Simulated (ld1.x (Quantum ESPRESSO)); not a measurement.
**Varying the TM potential for neptunium**

Base potential:

```json
{
  "Element": "Np",
  "Generator": "ld1.x (Quantum ESPRESSO) 7.5",
  "Type": "norm-conserving Troullier–Martins (Kleinman–Bylander form)",
  "Functional": "PBEsol",
  "Relativity": "scalar-relativistic",
  "Frozen core": "[Xe] 4f14 5d10",
  "Valence charge": "15",
  "Reference configuration": "5f4 6s2 6p6 6d1 7s1 7p1",
  "Partial waves": "6s (bound): rc 1.45 bohr; 6p (bound): rc 2.00 bohr; 5f (bound): rc 1.55 bohr; 6d (bound): rc 2.50 bohr",
  "Local potential": "the d channel",
  "Core correction": "none"
}
```

Occupied shells without a wave of their own: 7p, 7s. They enter only through the test configuration that unscreens the potential.

All-electron outer shells of the reference configuration (PBEsol, scalar-relativistic, ld1.x):

```csv
shell,level (eV),outermost node (bohr),outermost maximum (bohr)
5p,-218.71,0.40,0.69
5d,-106.05,0.42,0.78
6s,-51.48,0.76,1.32
6p,-25.46,0.87,1.58
5f,-5.73,0.43,1.02
7s,-5.22,1.71,3.34
6d,-3.39,1.05,2.32
7p,-1.80,2.16,4.79
```

Cutoffs, loose and tight: the cutoffs (Ry, on a coarse ladder) from which the occupation-weighted sum of valence levels, in a spherical-Bessel basis at the reference potential, stays within 10 and 1 mRy of its value at 400 Ry. They do not see the model core or the augmentation charge, which bear on the density cutoff. Test errors are all-electron minus pseudo excitation energies from the reference, over the configurations 5f4 6s2 6p6 6d1 7s2 7p0; 5f4 6s2 6p6 6d1 7s1 7p0; 5f4 6s2 6p6 6d1 7s0 7p0; 5f3 6s2 6p6 6d1 7s2 7p0; 5f4 6s2 6p6 6d0 7s2 7p1; 5f3 6s2 6p6 6d2 7s1 7p0; 5f4 6s2 6p6 6d1 7s0 7p2. A dash means not determined; rows that change the core or the reference have their own tests.

Cutoffs are not given where the Bessel-basis levels miss the radial ones by over 6 mRy, ghosts where they miss by over 20 mRy; a channel whose overlap is not positive is not tested.

On the changes marked as counting shells twice: ld1.x takes every shell without a wave as core, so the model core holds the marked electrons as well and exchange and correlation see them twice. This cancels in the reference configuration, but the file is broken for other ones, and its errors say nothing about a proper core correction.

```tsv
change	outcome	cutoff, loose	cutoff, tight	bound ghosts	largest test error (meV)
base	generated, misses its reference levels by 0.42 eV	100 Ry	120 Ry	none	+916
wave 6s (bound): rc 1.45 bohr becomes 6s (bound): rc 1.44 bohr	generated, misses its reference levels by 0.42 eV	100 Ry	120 Ry	none	+916
type RRKJ; local potential the s channel; rho0 0.01	failed: compute_phi: phi has nodes before r_c	–	–	–	–
wave 6d (bound): rc 2.50 bohr becomes 6d (bound): rc 3.64 bohr	failed: the pseudo-atom did not reach self-consistency	–	–	–	–
core correction a·sin(br)/r model core inside 0.78 bohr (7p, 7s counted twice)	generated, misses its reference levels by 0.42 eV	100 Ry	120 Ry	none	-1262
wave 6p (bound): rc 2.00 bohr becomes 6p (bound): rc 1.74 bohr	generated, misses its reference levels by 0.42 eV	100 Ry	120 Ry	none	+918
```

**Question.** What comes out with this change to the base: reference 5f4 6s2 6p6 6d1 7s2 7p0?

**Answer.** outcome: generated, misses its reference levels by 0.39 eV; cutoff, loose: 100 Ry; cutoff, tight: 120 Ry; bound ghosts: none; largest test error (meV): -1867.

**Question.** What comes out with this change to the base: local potential all-electron potential smoothed inside 1.10 bohr (lloc = -1)?

**Answer.** outcome: generated, misses its reference levels by 8.79 eV; bound ghosts: not determined; largest test error (meV): no test is counted, since the test run did not reproduce the reference configuration.

Time and hardware: 8 timed runs behind this (2 unconverged or failed) lasted 0.14 to 9.4 s of wall time each (median 4.5 s), on one thread (processor not recorded).
